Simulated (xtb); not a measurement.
xtb was given this input:
```
$ xtb mol.xyz --gfn 2 --json

# file mol.xyz
13

C      1.83324331     0.13638099     0.35090210
C      0.42691443     0.30654220    -0.21207806
O     -0.28124422     1.34971891     0.43155499
C     -0.38814764    -0.99223231    -0.10847029
O     -1.67642873    -0.82208827    -0.63781928
H      2.36667096     1.08275455     0.30757844
H      1.78849069    -0.19345144     1.38820166
H      2.38133734    -0.60316406    -0.22521041
H      0.47213216     0.61355869    -1.26229834
H     -0.25594914     1.19385292     1.38370519
H      0.09000513    -1.79465989    -0.67338889
H     -0.44945832    -1.29548663     0.95090902
H     -1.96390590     0.07140544    -0.40150486
```

**Question.** What is the computed partial charges in atom order (GFN2-xTB (xtb))?

**Answer.** C1 -0.13, C2 0.10, O3 -0.45, C4 0.07, O5 -0.44, H6 0.06, H7 0.04, H8 0.05, H9 0.05, H10 0.29, H11 0.04, H12 0.02, H13 0.30

**Question.** Predict the dipole moment from GFN2-xTB.

**Answer.** 2.76 D

**Question.** What is the computed total energy (GFN2-xTB)?

**Answer.** -18.622440 Ha

**Question.** Estimate the HOMO-LUMO gap that GFN2-xTB returns for this input.

**Answer.** 11.83 eV
